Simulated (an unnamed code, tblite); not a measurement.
Forces on Cu(amdMe)(C2H2) (C₆H₁₁CuN₂) at its r2SCAN-D4/def2-SVP geometry. Charge 0, multiplicity 1.

The xTB rows come from tblite. The restricted singlet is unstable towards broken spin symmetry in Hartree–Fock (as tested in another run); at PBE-D4/def2-TZVP this wasn't settled.

GFN1-xTB (tblite), largest force 1.23 eV/Å:

```xyz
20
positions Å, forces eV/Å
Cu    0.261    0.894   -1.341   -0.089   -0.285    0.426
N    -1.087    0.112   -0.120    0.838    0.113   -0.178
C    -2.475   -0.038    0.202   -1.107   -0.276    0.468
C    -0.111   -0.415    0.619   -0.008   -0.121    0.167
C    -0.376   -1.235    1.851   -0.208   -0.245    0.328
N     1.096   -0.135    0.132   -0.728    0.277   -0.377
C     2.324   -0.585    0.721    0.885   -0.483    0.665
H    -2.799   -1.098    0.265    0.271    0.262   -0.040
H    -3.087    0.436   -0.580    0.232   -0.090    0.143
H    -2.759    0.441    1.163    0.280   -0.111   -0.265
H    -0.928   -2.153    1.587    0.222    0.299    0.024
H    -1.012   -0.673    2.555    0.246   -0.118   -0.238
H     0.550   -1.523    2.366   -0.259    0.119   -0.188
H     3.169   -0.221    0.118   -0.266   -0.048    0.089
H     2.415   -1.690    0.761   -0.207    0.316   -0.067
H     2.483   -0.207    1.752   -0.223   -0.046   -0.310
C     1.172    1.828   -2.759   -0.185    0.325   -0.470
C    -0.074    1.972   -2.903    0.353    0.263   -0.407
H     2.220    1.961   -3.010   -0.633   -0.006    0.045
H    -0.981    2.329   -3.381    0.588   -0.146    0.186
```

GFN2-xTB (tblite), largest force 1.14 eV/Å:

```
Cu -0.103 -0.341 0.510
N 0.871 0.002 -0.009
C -0.532 -0.052 0.086
C 0.059 0.144 -0.241
C -0.147 -0.195 0.269
N -0.832 0.189 -0.227
C 0.486 -0.153 0.192
H 0.252 0.278 -0.020
H 0.285 -0.097 0.156
H 0.250 -0.131 -0.260
H 0.224 0.336 0.020
H 0.251 -0.128 -0.279
H -0.308 0.144 -0.236
H -0.322 -0.044 0.087
H -0.180 0.316 -0.053
H -0.195 -0.059 -0.303
C -1.078 0.236 -0.294
C 1.141 -0.017 -0.040
H -0.801 -0.129 0.234
H 0.678 -0.300 0.407
```

PBE-D4/def2-TZVP (unnamed code), largest force 0.29 eV/Å:

```
Cu 0.028 0.102 -0.152
N 0.120 0.022 -0.035
C -0.273 -0.002 0.025
C -0.050 -0.174 0.232
C -0.029 -0.050 0.070
N -0.096 0.051 -0.058
C 0.249 -0.072 0.090
H 0.038 0.045 -0.013
H 0.053 -0.024 0.038
H 0.037 -0.014 -0.046
H 0.038 0.052 0.022
H 0.042 -0.034 -0.032
H -0.052 0.022 -0.038
H -0.061 -0.014 0.026
H -0.025 0.059 -0.017
H -0.028 -0.005 -0.057
C -0.051 0.061 -0.090
C 0.083 0.047 -0.076
H -0.167 -0.018 0.037
H 0.146 -0.054 0.074
```

Wall times with 20 atoms in the input: PBE-D4/def2-TZVP single point in the unnamed code, 8.5 s on 4 threads, on Arm Neoverse V1. The hosts were shared, and the unnamed code was a development build.
